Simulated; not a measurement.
# Telling isomers of C2H3F2Si apart by their spectra

These gas-phase data were calculated for one isomer of C2H3F2Si at BLYP-D3(BJ)/def2-SVP (harmonic, unscaled wavenumbers; equilibrium rotational constants with average atomic masses):

* rotational constants: 6.49, 2.62, 2.045 GHz
* all wavenumbers above 1500 cm⁻¹: 2998, 2942, 2250, 1732
* dipole moment: 2.77 D (PBE0/def2-TZVPD)

Candidates:

(1) `C=C[Si](F)F`, a doublet
(2) `C=[C][SiH](F)F`, a doublet

**Question.** Assign the data to one candidate and say why.

**Answer.** Candidate (2). The band at 2250 cm⁻¹ lies where the Si–H stretch is expected; (1) has no mode between 2000 and 2380 cm⁻¹.

The same quantities for all candidates:

|  | rotational constants (GHz) | wavenumbers above 1500 cm⁻¹ | dipole (D) | E above the lowest, BLYP-D3(BJ)/def2-SVP (kcal/mol) |
| --- | --- | --- | --- | --- |
| (1) | 6.391, 3.014, 2.226 | 3132, 3066, 3039, 1581 | 2.54 | 0.0 |
| (2) | 6.49, 2.62, 2.045 | 2998, 2942, 2250, 1732 | 2.77 | 10.9 |

Each candidate is one conformer. Open shells are spin-unrestricted. Programs: an electronic-structure code.

Cost: 7 timed runs behind this (inputs of 8 atoms) took 11 to 54 s of wall time each (median 29 s), on 2 threads of Intel Xeon Platinum 8488C (Sapphire Rapids). The hosts were shared, so the times are rough. The program was a development build.
